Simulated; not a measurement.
Pu2+, 92 electrons, occupied as [Hg] 5f6 6p4 7s2 (not the ground configuration).

Method: scalar-relativistic Kohn-Sham, LDA (Slater exchange, Perdew-Wang correlation), spin-polarised, spherical densities, finite nucleus; open shells are filled with parallel spins first (spin-orbit coupling, left out, can overturn this in heavy ions); Fermi nuclear charge, rms radius 5.8948 fm; computed with a radial shooting solver on a logarithmic mesh with Libxc functionals.

Energy parts (hartree):
part                       energy
total                 -29532.5805
kinetic                34986.7918
electron-nucleus      -74944.2519
Hartree                10900.6281
exchange-correlation    -475.7485

Orbitals (lengths in bohr, moments of r in powers of bohr):
orbital	occ.	eigenvalue (hartree)	<r^2>
1s up	1	-4487.351	0.0002467
1s down	1	-4487.348	0.0002467
2s up	1	-846.7182	0.003674
2s down	1	-846.7152	0.003674
2p up	3	-699.0741	0.003318
2p down	3	-699.0705	0.003318
3s up	1	-215.8183	0.02353
3s down	1	-215.7943	0.02353
3p up	3	-175.0279	0.02542
3p down	3	-175.0029	0.02541
3d up	5	-140.6111	0.02119
3d down	5	-140.5907	0.02119
4s up	1	-56.18686	0.1081
4s down	1	-56.16723	0.1081
4p up	3	-42.86278	0.1268
4p down	3	-42.84416	0.1268
4d up	5	-29.80758	0.1380
4d down	5	-29.78727	0.1379
4f up	7	-16.10905	0.1355
4f down	7	-16.08199	0.1353
5s up	1	-13.19285	0.4576
5s down	1	-13.11051	0.4556
5p up	3	-9.02113	0.5850
5p down	3	-8.91784	0.5812
5d up	5	-4.73491	0.8113
5d down	5	-4.60722	0.8032
5f up	6	-0.90220	2.019
5f down	0	-0.75125	2.151
6s up	1	-2.64428	2.173
6s down	1	-2.47829	2.202
6p up	3	-1.62259	3.233
6p down	1	-1.47787	3.383
6d up	0	-0.68460	6.821
6d down	0	-0.60616	7.855
7s up	1	-0.67184	11.39
7s down	1	-0.63780	12.22
7p up	0	-0.45043	17.95
7p down	0	-0.43255	19.12

The highest occupied level is 7s down at -17.355 eV. The configuration is held as typed, so some empty levels lie below it. Summed over all electrons, <r^2> = 70.36 bohr^2, which gives a Langevin (diamagnetic) susceptibility term of -55.7 x 10^-6 cm^3/mol. The density falls to 0.001 e/bohr^3 at r = 4.64 bohr. The spin density at the nucleus is -9.34 e/bohr^3 (1s -2.87, 2s -1.85, 3s -11.65, 4s 9.23, 5s -55.13, 6s 18.28, 7s 34.66). Spin moment in Bohr magnetons: 8.

The calculation behind this took 0.28 s of wall time on one thread (processor not recorded).
